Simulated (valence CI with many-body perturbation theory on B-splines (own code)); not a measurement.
**Cn71+: magnetic and hyperfine properties of the levels**

Calculated by relativistic CI+MBPT: five valence electrons over a frozen Dirac-Fock core [Kr], a basis of 7 s, 7 p, 8 d, 6 f, 4 g, 1 h functions for each j, with the one-electron correlation potential Σ1, the two-electron term Σ2, the three-electron term Σ3, Breit, model QED; selected CI, second order for the rest (own B-spline code, finite nucleus).

No measured spectrum was set against this ion. As an estimate, large intervals hold to a few tenths of a per cent, small ones and those within an open d or f shell to about a per cent. The list stops below the first excitations out of the core. Only levels of the ground parity were solved; by the run's estimate the other parity begins above the list, which can be wrong where configurations are misplaced. The start configuration was taken from a lighter ion of the sequence.

A/g_I is the dipole constant over the nuclear g factor μ/I (μ in nuclear magnetons, uniformly magnetised nucleus), B/Q the quadrupole constant per barn. Both hold the static response of the core; the bare values leave it out. Large factors of s and p1/2 electrons are usually good to 5 to 10 %; those of open d and f shells near neutrality can be off by tens of per cent, and small factors of p3/2, d and f electrons come from cancelling terms and can be off by a factor of two or in sign, in half-filled shells by more. B is blank for J = 1/2, where it vanishes, and for nearly pure S terms. Energies count from the lowest level.

Levels are named by their leading jj configuration (3d3/2^4 stands for four electrons in 3d with j = 3/2), which in mixed levels can hold well under half, so a name can repeat and another be missing. Letters in brackets count levels of one name in rising energy.

| Level | E (eV) | g | A/g_I (MHz) | A/g_I bare | B/Q (MHz/b) | B/Q bare |
| --- | --- | --- | --- | --- | --- | --- |
| (4d3/2^4 4d5/2) J=5/2 | 0.00 | 1.210 | 48700 | 52500 | 116000 | 110000 |
| (4d3/2^3 4d5/2^2) J=5/2 [a] | 147.33 | 1.306 | 23300 | 27900 | 32100 | 29900 |
| (4d3/2^3 4d5/2^2) J=7/2 [a] | 154.96 | 1.168 | 54700 | 57800 | 138000 | 133000 |
| (4d3/2^3 4d5/2^2) J=11/2 | 156.35 | 1.083 | 77300 | 79700 | -30800 | -31700 |
| (4d3/2^3 4d5/2^2) J=3/2 [a] | 156.41 | 1.095 | 78200 | 81000 | 105000 | 101000 |
| (4d3/2^3 4d5/2^2) J=9/2 | 160.21 | 1.122 | 67200 | 69900 | 132000 | 127000 |
| (4d3/2^3 4d5/2^2) J=5/2 [b] | 163.13 | 1.114 | 69700 | 72400 | -14500 | -13700 |
| (4d3/2^3 4d5/2^2) J=7/2 [b] | 165.74 | 1.048 | 86700 | 88800 | -157000 | -151000 |
| (4d3/2^3 4d5/2^2) J=1/2 | 166.97 | 1.665 | -55600 | -46800 |  |  |
| (4d3/2^3 4d5/2^2) J=3/2 [b] | 179.59 | 0.813 | 142000 | 142000 | -153000 | -147000 |

The calculation behind this took 2.3 min (wall time) on one thread of Arm Neoverse V1. The host was shared, so the time is rough.
